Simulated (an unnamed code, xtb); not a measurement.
PBE against PBE0 for ClH5O2Si2 (SMILES O[SiH2]O[SiH2]Cl), multiplicity 1. Each level is taken at its own relaxed geometries (xtb for GFN2-xTB; the unnamed code for the rest; where no basis is named, def2-TZVP; DFT functionals carry a dispersion term only where D3 is named).

The structure compared is the lowest at PBE0 among those that both levels reach and that pass the checks made (modes over 15 cm⁻¹, clear bonding, no singlet with degenerate open orbitals and, where defined, T1 under 0.022 for singlets or 0.03 for open shells and <S²> within 0.1 of the pure value). Its geometry at PBE0:

```xyz
10

O     -0.6938     1.7032    -1.0343
Si    -1.2872     0.6744     0.0900
O     -0.4048    -0.7070     0.1900
Si     1.0853    -1.3348     0.1282
Cl     2.4850     0.1677     0.3249
H      0.1402     2.1397    -0.8517
H     -1.2867     1.2982     1.4359
H     -2.6423     0.3066    -0.3615
H      1.3254    -1.9807    -1.1784
H      1.2790    -2.2671     1.2569
```
Charge 0, spin multiplicity 1.

```
quantity                                                                                                                  GFN2-xTB    PBE   PBE0  PBE − PBE0
------------------------------------------------------------------------------------------------------------------------  --------  -----  -----  ----------
O[SiH2]O[SiH2]Cl (C1) above O[SiH2]O[SiH2]Cl (C1) [another conformation, O–Si–O–Si torsions 118° against 37°] (kcal/mol)         -    0.5    0.5         0.0
O[SiH2]O[SiH2]Cl (C1) above O[SiH2]O[SiH2]Cl (C1) [another conformation, O–Si–O–Si torsions 65° against 37°] (kcal/mol)          -    0.3    0.3         0.0
mean Cl–Si bond (Å)                                                                                                          2.012  2.080  2.063      +0.017
mean O–H bond (Å)                                                                                                            0.955  0.970  0.959      +0.011
mean O–Si bond (Å)                                                                                                           1.618  1.650  1.632      +0.018
mean Si–H bond (Å)                                                                                                           1.454  1.488  1.478      +0.010
highest mode (cm⁻¹)                                                                                                           3647   3753   3915        -162
harmonic zero-point energy (kcal/mol)                                                                                        32.82  33.93  35.14       -1.21
```

A dash: that level gave no like point that passes the checks.

Energy differences are electronic, without zero-point terms. The ab initio and DFT runs are restricted. Only some starts were tried; other isomers or loose complexes may lie lower. Modes are matched by rank, not by symmetry. 

PBE0 is itself an approximate functional, so these are differences between two approximations. Differences are taken before rounding.
Bonds are judged by distance (1.2 times the sum of covalent radii, 1.32 for bridging hydrogen, 1.5 where pieces are held stiffly; atoms across a flat four-ring of two O, N, S or halogen bridges, and doubly bridged s-block atoms, are not joined).
